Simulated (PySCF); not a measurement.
PySCF job for CH₈GeOSi, SMILES O[CH2][GeH2][SiH3], PBE/def2-TZVP. Coordinates come from a PBE0-D3(BJ)/def2-SVP optimisation. The structure was generated by enumeration, and PubChem lists no compound with its InChIKey, so it may never have been made. The values are those of a single conformer.

```python
import numpy as np
from pyscf import gto, scf, dft, lo
from pyscf.data import radii
from pyscf.prop.polarizability import rks as pol

mol = gto.M(
    atom='''
    O    -2.61320809    0.72986682    0.54418543
    C    -1.24178228    0.82969019    0.82722196
    Ge   -0.14677249   -0.34760357   -0.33230353
    Si    2.19456088   -0.08904650    0.04093687
    H    -2.75857747    1.04164208   -0.35507608
    H    -0.86321906    1.86862584    0.76010987
    H    -1.09920201    0.51267053    1.87171804
    H    -0.48471520    0.02323766   -1.79648478
    H    -0.57609667   -1.81256396   -0.11842358
    H     2.53164318   -0.44108840    1.45515113
    H     2.98256348   -0.97125297   -0.87303159
    H     2.59682944    1.33161881   -0.20018157
    ''',
    basis='def2-TZVP',
    charge=0,
    spin=0,
    max_memory=1600,
    verbose=4,
)
mf = dft.RKS(mol, xc='pbe').density_fit(auxbasis='def2-universal-jkfit')
mf.grids.level = 3
mf.conv_tol = 1e-10
mf.max_cycle = 100
mf.kernel()
mf.analyze()

dm = mf.make_rdm1()
dma, dmb = (dm[0], dm[1]) if dm.ndim == 3 else (dm / 2, dm / 2)
S, Zs, sl = mol.intor('int1e_ovlp'), mol.atom_charges(), mol.aoslice_by_atom()[:, 2:]
def atom_sum(d, blocks=sl):
    return np.array([d[p0:p1].sum() for p0, p1 in blocks])
pop = {'Mulliken': (atom_sum(np.diag(dma @ S)), atom_sum(np.diag(dmb @ S)))}
for name, c in (('lowdin', lo.orth_ao(mol, 'lowdin', pre_orth_ao=None)), ('meta_lowdin', lo.orth_ao(mol, 'meta_lowdin'))):
    c = S @ c
    pop[name] = (atom_sum(np.diag(c.T @ dma @ c)), atom_sum(np.diag(c.T @ dmb @ c)))
orbo = mf.mo_coeff[:, mf.mo_occ > 0]
c = S @ lo.vec_lowdin(lo.iao.iao(mol, orbo), S)
ref = lo.iao.reference_mol(mol).aoslice_by_atom()[:, 2:]
pop['IAO'] = (atom_sum(np.diag(c.T @ dma @ c), ref), atom_sum(np.diag(c.T @ dmb @ c), ref))
for name, (a, b) in pop.items():
    print(name, 'charges', (Zs - a - b).round(4), 'spin', (a - b).round(4))
PS, RS = (dma + dmb) @ S, (dma - dmb) @ S
mayer = np.array([[(PS[a:b, c:d] * PS[c:d, a:b].T + RS[a:b, c:d] * RS[c:d, a:b].T).sum() for c, d in sl] for a, b in sl])
c = S @ lo.orth_ao(mol, 'lowdin', pre_orth_ao=None)
wa, wb = c.T @ dma @ c, c.T @ dmb @ c
wiberg = np.array([[2 * (wa[a:b, e:f]**2 + wb[a:b, e:f]**2).sum() for e, f in sl] for a, b in sl])
for i in range(mol.natm):
    for j in range(i):
        if max(mayer[i, j], wiberg[i, j]) > 0.1:
            print(f'bond order {mol.atom_symbol(j)}{j + 1}-{mol.atom_symbol(i)}{i + 1}: Mayer {mayer[i, j]:.3f}, Wiberg (Lowdin) {wiberg[i, j]:.3f}')
# multipoles about the centre of nuclear charge
Zn = np.array([gto.charge(mol.atom_pure_symbol(i)) for i in range(mol.natm)])
O = Zn @ mol.atom_coords() / Zn.sum()
R = mol.atom_coords() - O
with mol.with_common_orig(O):
    r, rr = mol.intor('int1e_r'), mol.intor('int1e_rr').reshape(3, 3, mol.nao, mol.nao)
dip = (Zs @ R - np.einsum('xij,ij->x', r, dma + dmb)) * 2.541746473
q2 = np.einsum('a,ax,ay->xy', Zs, R, R) - np.einsum('xyij,ij->xy', rr, dma + dmb)
quad = (1.5 * q2 - 0.5 * np.trace(q2) * np.eye(3)) * 1.3450342
print('dipole / D', dip.round(4), 'traceless quadrupole (Buckingham) / D A', quad.round(4))
# charges fitted to the electrostatic potential on shells of 1.4 to 2.0 van der Waals radii
rv = radii.VDW[Zn]
leb = dft.LebedevGrid.MakeAngularGrid(50)[:, :3]
pts = np.vstack([p for s in (1.4, 1.6, 1.8, 2.0) for i in range(mol.natm) for p in [mol.atom_coord(i) + s * rv[i] * leb]
                 for p in [p[(np.linalg.norm(p[:, None] - mol.atom_coords(), axis=2) >= s * rv - 1e-6).all(1)]]])
A = 1 / np.linalg.norm(pts[:, None] - mol.atom_coords(), axis=2)
V = A @ Zs - np.hstack([np.einsum('gij,ij->g', mol.intor('int1e_grids', grids=p), dma + dmb) for p in np.array_split(pts, 40)])
n = mol.natm
esp = np.linalg.solve(np.block([[A.T @ A, np.ones((n, 1))], [np.ones((1, n)), np.zeros((1, 1))]]), np.r_[A.T @ V, mol.charge])[:n]
print('ESP charges', esp.round(4))
p = pol.Polarizability(mf)
p.max_cycle_cphf = 60
try:
    alpha = p.polarizability()
except RuntimeError as err:
    print('polarisability failed:', err)
```

Program output:

```
[...]
MO #123 energy= 1.82283016554224   occ= 0
MO #124 energy= 1.83509824091406   occ= 0
MO #125 energy= 1.85121528937255   occ= 0
MO #126 energy= 1.86004756438766   occ= 0
MO #127 energy= 1.86958504946832   occ= 0
MO #128 energy= 1.89667592134958   occ= 0
MO #129 energy= 1.91567990661337   occ= 0
MO #130 energy= 1.92634486838605   occ= 0
MO #131 energy= 1.94744971874084   occ= 0
MO #132 energy= 1.98704764101705   occ= 0
MO #133 energy= 2.05768777179464   occ= 0
MO #134 energy= 2.11898581604307   occ= 0
MO #135 energy= 2.15689190629506   occ= 0
MO #136 energy= 2.18675166004958   occ= 0
MO #137 energy= 2.19384371331961   occ= 0
MO #138 energy= 2.21045469996836   occ= 0
MO #139 energy= 2.2397195747829    occ= 0
MO #140 energy= 2.26383798526667   occ= 0
MO #141 energy= 2.28004768834973   occ= 0
MO #142 energy= 2.30275155051965   occ= 0
MO #143 energy= 2.34968002708688   occ= 0
MO #144 energy= 2.38451432899796   occ= 0
MO #145 energy= 2.47598899329086   occ= 0
MO #146 energy= 2.53924562265758   occ= 0
MO #147 energy= 2.55140752061832   occ= 0
MO #148 energy= 2.61906135223705   occ= 0
MO #149 energy= 2.64437364563422   occ= 0
MO #150 energy= 2.65823670846813   occ= 0
MO #151 energy= 2.68740679906354   occ= 0
MO #152 energy= 2.72049863396493   occ= 0
MO #153 energy= 2.72489653525629   occ= 0
MO #154 energy= 2.75546787801539   occ= 0
MO #155 energy= 2.76021861196532   occ= 0
MO #156 energy= 2.79152760631785   occ= 0
MO #157 energy= 2.82742901344585   occ= 0
MO #158 energy= 2.91334786988451   occ= 0
MO #159 energy= 2.96231804464564   occ= 0
MO #160 energy= 3.01167331299821   occ= 0
MO #161 energy= 3.05694975630209   occ= 0
MO #162 energy= 3.08432162579991   occ= 0
MO #163 energy= 3.20492586136777   occ= 0
MO #164 energy= 3.22368243310341   occ= 0
MO #165 energy= 3.29212479041555   occ= 0
MO #166 energy= 3.30462846277703   occ= 0
MO #167 energy= 3.45414112038252   occ= 0
MO #168 energy= 3.52821064133922   occ= 0
MO #169 energy= 3.56209924884241   occ= 0
MO #170 energy= 3.80527738176966   occ= 0
MO #171 energy= 4.07618767678066   occ= 0
MO #172 energy= 4.16026063401313   occ= 0
MO #173 energy= 4.23525752819117   occ= 0
MO #174 energy= 4.24507623929742   occ= 0
MO #175 energy= 4.42290805174067   occ= 0
MO #176 energy= 4.65484846449952   occ= 0
MO #177 energy= 5.11175697615312   occ= 0
MO #178 energy= 5.2018461043812    occ= 0
MO #179 energy= 5.32042914242698   occ= 0
MO #180 energy= 5.5795375344515    occ= 0
MO #181 energy= 5.60207751983997   occ= 0
MO #182 energy= 5.72830789863813   occ= 0
MO #183 energy= 5.7701427754356    occ= 0
MO #184 energy= 6.02028801013017   occ= 0
MO #185 energy= 6.0370584509496    occ= 0
MO #186 energy= 6.13634942670806   occ= 0
MO #187 energy= 6.22307073790191   occ= 0
MO #188 energy= 6.29705216473766   occ= 0
MO #189 energy= 6.52186819257839   occ= 0
MO #190 energy= 6.59813433721239   occ= 0
MO #191 energy= 6.80483734801788   occ= 0
MO #192 energy= 6.9851728789761    occ= 0
MO #193 energy= 10.36635082555     occ= 0
MO #194 energy= 21.9965813999667   occ= 0
MO #195 energy= 43.2984288734168   occ= 0
 ** Mulliken pop on meta-lowdin orthogonal AOs  **
 ** Mulliken pop  **
pop of  0 O 1s            1.99993
pop of  0 O 2s            1.63534
pop of  0 O 3s            0.00503
pop of  0 O 4s            0.00057
pop of  0 O 5s            0.00004
pop of  0 O 2px           1.42801
pop of  0 O 2py           1.87970
pop of  0 O 2pz           1.52131
pop of  0 O 3px           0.00488
pop of  0 O 3py           0.00735
pop of  0 O 3pz           0.00526
pop of  0 O 4px           0.00005
pop of  0 O 4py           0.00015
pop of  0 O 4pz           0.00021
pop of  0 O 3dxy          0.00125
pop of  0 O 3dyz          0.00229
pop of  0 O 3dz^2         0.00353
pop of  0 O 3dxz          0.00132
pop of  0 O 3dx2-y2       0.00272
pop of  0 O 4dxy          0.00007
pop of  0 O 4dyz          0.00015
pop of  0 O 4dz^2         0.00015
pop of  0 O 4dxz          0.00007
pop of  0 O 4dx2-y2       0.00017
pop of  0 O 4f-3          0.00007
pop of  0 O 4f-2          0.00005
pop of  0 O 4f-1          0.00025
pop of  0 O 4f+0          0.00022
pop of  0 O 4f+1          0.00013
pop of  0 O 4f+2          0.00011
pop of  0 O 4f+3          0.00014
pop of  1 C 1s            1.99986
pop of  1 C 2s            1.04298
pop of  1 C 3s            0.00280
pop of  1 C 4s            0.00134
pop of  1 C 5s            0.00012
pop of  1 C 2px           0.82511
pop of  1 C 2py           1.13539
pop of  1 C 2pz           1.14131
pop of  1 C 3px           0.00578
pop of  1 C 3py           0.00260
pop of  1 C 3pz           0.00224
pop of  1 C 4px           0.00101
pop of  1 C 4py           0.00035
pop of  1 C 4pz           0.00034
pop of  1 C 3dxy          0.00368
pop of  1 C 3dyz          0.00107
pop of  1 C 3dz^2         0.00138
pop of  1 C 3dxz          0.00216
pop of  1 C 3dx2-y2       0.00141
pop of  1 C 4dxy          0.00011
pop of  1 C 4dyz          0.00017
pop of  1 C 4dz^2         0.00039
pop of  1 C 4dxz          0.00016
pop of  1 C 4dx2-y2       0.00033
pop of  1 C 4f-3          0.00013
pop of  1 C 4f-2          0.00004
pop of  1 C 4f-1          0.00045
pop of  1 C 4f+0          0.00040
pop of  1 C 4f+1          0.00015
pop of  1 C 4f+2          0.00007
pop of  1 C 4f+3          0.00064
pop of  2 Ge 1s           1.99998
pop of  2 Ge 2s           1.99965
pop of  2 Ge 3s           1.99893
pop of  2 Ge 4s           1.20212
pop of  2 Ge 5s           0.00254
pop of  2 Ge 6s           0.00114
pop of  2 Ge 2px          1.99995
pop of  2 Ge 2py          1.99995
pop of  2 Ge 2pz          1.99995
pop of  2 Ge 3px          1.99979
pop of  2 Ge 3py          1.99981
pop of  2 Ge 3pz          1.99981
pop of  2 Ge 4px          0.86354
pop of  2 Ge 4py          0.86002
pop of  2 Ge 4pz          0.84786
pop of  2 Ge 5px          0.00690
pop of  2 Ge 5py          0.00547
pop of  2 Ge 5pz          0.00549
pop of  2 Ge 6px          0.00020
pop of  2 Ge 6py          0.00016
pop of  2 Ge 6pz          0.00015
pop of  2 Ge 3dxy         1.99870
pop of  2 Ge 3dyz         1.99880
pop of  2 Ge 3dz^2        1.99856
pop of  2 Ge 3dxz         1.99875
pop of  2 Ge 3dx2-y2      1.99864
pop of  2 Ge 4dxy         0.00124
pop of  2 Ge 4dyz         0.00179
pop of  2 Ge 4dz^2        0.00322
pop of  2 Ge 4dxz         0.00101
pop of  2 Ge 4dx2-y2      0.00312
pop of  2 Ge 5dxy         0.00046
pop of  2 Ge 5dyz         0.00080
pop of  2 Ge 5dz^2        0.00117
pop of  2 Ge 5dxz         0.00037
pop of  2 Ge 5dx2-y2      0.00160
pop of  2 Ge 6dxy         0.00056
pop of  2 Ge 6dyz         0.00029
pop of  2 Ge 6dz^2        0.00062
pop of  2 Ge 6dxz         0.00055
pop of  2 Ge 6dx2-y2      0.00069
pop of  2 Ge 4f-3         0.00032
pop of  2 Ge 4f-2         0.00005
pop of  2 Ge 4f-1         0.00031
pop of  2 Ge 4f+0         0.00050
pop of  2 Ge 4f+1         0.00036
pop of  2 Ge 4f+2         0.00006
pop of  2 Ge 4f+3         0.00075
pop of  3 Si 1s           1.99998
pop of  3 Si 2s           1.99956
pop of  3 Si 3s           1.13756
pop of  3 Si 4s           0.00307
pop of  3 Si 5s           0.00023
pop of  3 Si 2px          1.99978
pop of  3 Si 2py          1.99978
pop of  3 Si 2pz          1.99978
pop of  3 Si 3px          0.89779
pop of  3 Si 3py          0.86582
pop of  3 Si 3pz          0.86746
pop of  3 Si 4px          0.00700
pop of  3 Si 4py          0.00752
pop of  3 Si 4pz          0.00746
pop of  3 Si 5px          0.00018
pop of  3 Si 5py          0.00041
pop of  3 Si 5pz          0.00041
pop of  3 Si 6px          0.00004
pop of  3 Si 6py          0.00007
pop of  3 Si 6pz          0.00007
pop of  3 Si 3dxy         0.00183
pop of  3 Si 3dyz         0.00393
pop of  3 Si 3dz^2        0.00651
pop of  3 Si 3dxz         0.00201
pop of  3 Si 3dx2-y2      0.00725
pop of  3 Si 4dxy         0.00149
pop of  3 Si 4dyz         0.00064
pop of  3 Si 4dz^2        0.00127
pop of  3 Si 4dxz         0.00137
pop of  3 Si 4dx2-y2      0.00085
pop of  3 Si 4f-3         0.00031
pop of  3 Si 4f-2         0.00007
pop of  3 Si 4f-1         0.00035
pop of  3 Si 4f+0         0.00051
pop of  3 Si 4f+1         0.00033
pop of  3 Si 4f+2         0.00007
pop of  3 Si 4f+3         0.00059
pop of  4 H 1s            0.64536
pop of  4 H 2s            0.00687
pop of  4 H 3s            0.00616
pop of  4 H 2px           0.00095
pop of  4 H 2py           0.00208
pop of  4 H 2pz           0.00092
pop of  5 H 1s            0.89058
pop of  5 H 2s            0.00408
pop of  5 H 3s            0.00269
pop of  5 H 2px           0.00024
pop of  5 H 2py           0.00073
pop of  5 H 2pz           0.00021
pop of  6 H 1s            0.86181
pop of  6 H 2s            0.00451
pop of  6 H 3s            0.00275
pop of  6 H 2px           0.00008
pop of  6 H 2py           0.00023
pop of  6 H 2pz           0.00067
pop of  7 H 1s            1.04574
pop of  7 H 2s            0.00278
pop of  7 H 3s            0.00042
pop of  7 H 2px           0.00013
pop of  7 H 2py           0.00013
pop of  7 H 2pz           0.00154
pop of  8 H 1s            1.03186
pop of  8 H 2s            0.00336
pop of  8 H 3s            0.00036
pop of  8 H 2px           0.00020
pop of  8 H 2py           0.00153
pop of  8 H 2pz           0.00009
pop of  9 H 1s            1.05382
pop of  9 H 2s            0.00308
pop of  9 H 3s            0.00045
pop of  9 H 2px           0.00018
pop of  9 H 2py           0.00017
pop of  9 H 2pz           0.00263
pop of  10 H 1s           1.04814
pop of  10 H 2s           0.00321
pop of  10 H 3s           0.00041
pop of  10 H 2px          0.00084
pop of  10 H 2py          0.00102
pop of  10 H 2pz          0.00110
pop of  11 H 1s           1.05488
pop of  11 H 2s           0.00305
pop of  11 H 3s           0.00045
pop of  11 H 2px          0.00025
pop of  11 H 2py          0.00265
pop of  11 H 2pz          0.00008
 [note: PySCF takes these on meta-Lowdin orbitals]
 ** Mulliken atomic charges  **
charge of    0O =     -0.50052
charge of    1C =     -0.17397
charge of    2Ge =      0.19332
charge of    3Si =      0.17665
charge of    4H =      0.33766
charge of    5H =      0.10148
charge of    6H =      0.12995
charge of    7H =     -0.05075
charge of    8H =     -0.03741
charge of    9H =     -0.06033
charge of   10H =     -0.05472
charge of   11H =     -0.06137
Dipole moment(X, Y, Z, Debye):  0.35657,  0.83448, -0.57914
Mulliken charges [-0.3865 -0.1525  0.0704 -0.0325  0.2996  0.1162  0.1279 -0.0095  0.0023
 -0.0124 -0.0086 -0.0145] spin [0. 0. 0. 0. 0. 0. 0. 0. 0. 0. 0. 0.]
lowdin charges [-0.0142 -0.5501  0.2677  0.0512  0.1684  0.1158  0.1307 -0.0464 -0.0418
 -0.0277 -0.0255 -0.0282] spin [0. 0. 0. 0. 0. 0. 0. 0. 0. 0. 0. 0.]
meta_lowdin charges [-0.5005 -0.174   0.1933  0.1767  0.3377  0.1015  0.1299 -0.0507 -0.0374
 -0.0603 -0.0547 -0.0614] spin [0. 0. 0. 0. 0. 0. 0. 0. 0. 0. 0. 0.]
IAO charges [-0.5229 -0.2693  0.2822  0.2562  0.3571  0.1285  0.1599 -0.0737 -0.0605
 -0.0876 -0.0813 -0.0887] spin [0. 0. 0. 0. 0. 0. 0. 0. 0. 0. 0. 0.]
bond order O1-C2: Mayer 1.035, Wiberg (Lowdin) 1.646
bond order O1-Ge3: Mayer 0.053, Wiberg (Lowdin) 0.148
bond order C2-Ge3: Mayer 0.936, Wiberg (Lowdin) 1.140
bond order Ge3-Si4: Mayer 0.939, Wiberg (Lowdin) 1.175
bond order O1-H5: Mayer 0.896, Wiberg (Lowdin) 1.021
bond order C2-H5: Mayer 0.009, Wiberg (Lowdin) 0.104
bond order C2-H6: Mayer 0.931, Wiberg (Lowdin) 0.893
bond order C2-H7: Mayer 0.935, Wiberg (Lowdin) 0.888
bond order Ge3-H8: Mayer 0.921, Wiberg (Lowdin) 0.912
bond order Ge3-H9: Mayer 0.925, Wiberg (Lowdin) 0.919
bond order Si4-H10: Mayer 0.935, Wiberg (Lowdin) 0.960
bond order Si4-H11: Mayer 0.940, Wiberg (Lowdin) 0.961
bond order Si4-H12: Mayer 0.934, Wiberg (Lowdin) 0.960
dipole / D [ 0.3566  0.8345 -0.5791] traceless quadrupole (Buckingham) / D A [[-4.7945 -2.1365  5.4315]
 [-2.1365  2.6718 -1.8532]
 [ 5.4315 -1.8532  2.1227]]
ESP charges [-0.5635  0.0552  0.1388 -0.0341  0.3971  0.0327  0.1044 -0.0661 -0.0407
 -0.0137  0.0013 -0.0114]
Isotropic polarizability 83.7713616266
Polarizability anisotropy 30.605418771
```

Self-consistency was reached. The polarisabilities are in bohr³. The anisotropy that PySCF prints uses only the diagonal of the tensor, so it depends on the orientation of the molecule. The off-diagonal elements here (xy −4.54, xz −0.63, yz 3.23 bohr³) make the rotationally invariant anisotropy somewhat larger.
